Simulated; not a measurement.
Values are calculated unless marked as measured or tabulated.
The strontium ion Sr27+, 11 electrons, occupied as [He] 2s2 2p4 3s1 4f2 (not the ground configuration).

Level of theory: scalar-relativistic Kohn-Sham, SCAN, spin-unpolarised, spherical densities, finite nucleus; meta-GGA in the generalised Kohn-Sham scheme; Fermi nuclear charge, rms radius 4.224 fm (a radial shooting solver on a logarithmic mesh with Libxc functionals).

Energy parts (hartree):
| part | energy |
|---|---|
| total | -2468.36694 |
| kinetic | 2544.94423 |
| electron-nucleus | -5274.51490 |
| Hartree | 315.82206 |
| exchange-correlation | -54.61832 |

Orbitals (lengths in bohr, moments of r in powers of bohr):
| orbital | occ. | eigenvalue (hartree) | <r^4> | <1/r> |
|---|---|---|---|---|
| 1s | 2 | -648.9909 | 0.00001091 | 39.05 |
| 2s | 2 | -133.9962 | 0.001759 | 9.065 |
| 2p | 4 | -126.3697 | 0.001209 | 8.815 |
| 3s | 1 | -52.35027 | 0.04923 | 3.672 |
| 4f | 2 | -24.49841 | 0.2714 | 1.824 |

The highest occupied level is 4f at -666.64 eV. The density falls to 0.001 e/bohr^3 at r = 1.43 bohr.

The calculation behind this took 0.08 s (wall time) on one thread (processor not recorded).
